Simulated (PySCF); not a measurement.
C2H5S, charge -1, singlet, at a GFN2-xTB geometry.

PySCF was given this input:
```python
from pyscf import gto, scf, dft

mol = gto.Mole()
mol.atom = '''
    C     1.478516    0.680608   -0.016308
    C    -0.042451    0.783498    0.002695
    S    -0.840178   -0.838090    0.008016
    H    -0.360887    1.341652    0.896628
    H    -0.382751    1.346578   -0.880024
    H     1.949448    1.670861   -0.019357
    H     1.821177    0.130413    0.859526
    H     1.799483    0.135301   -0.903345
'''
mol.basis = '6-31g*'
mol.charge = -1
mol.spin = 0
mol.verbose = 4
mol.build()

mf = dft.RKS(mol)
mf.xc = 'camb3lyp'
mf.kernel()
```

### Question
Predict the HOMO-LUMO gap from CAMB3LYP/6-31G* run with PySCF.

### Answer
8.92 eV. The LUMO of this anion lies above zero, so it is unbound, and its energy is set by the basis, which has no diffuse functions. With them the gap would be much smaller.

### Question
Estimate the HOMO energy that CAMB3LYP/6-31G* returns for this input.

### Answer
-0.23 eV

### Question
What is the computed Mulliken (on the basis functions themselves) charges in atom order (CAMB3LYP/6-31G*)?

### Answer
C1 -0.39, C2 -0.29, S3 -0.77, H4 0.08, H5 0.08, H6 0.05, H7 0.12, H8 0.12

### Question
Estimate the number of basis functions that CAMB3LYP/6-31G* returns for this input.

### Answer
56

### Question
Give the nuclear repulsion energy at the level CAMB3LYP/6-31G*.

### Answer
98.1913 Eh

### Question
What total energy does CAMB3LYP/6-31G* give?

### Answer
-477.359991 Ha
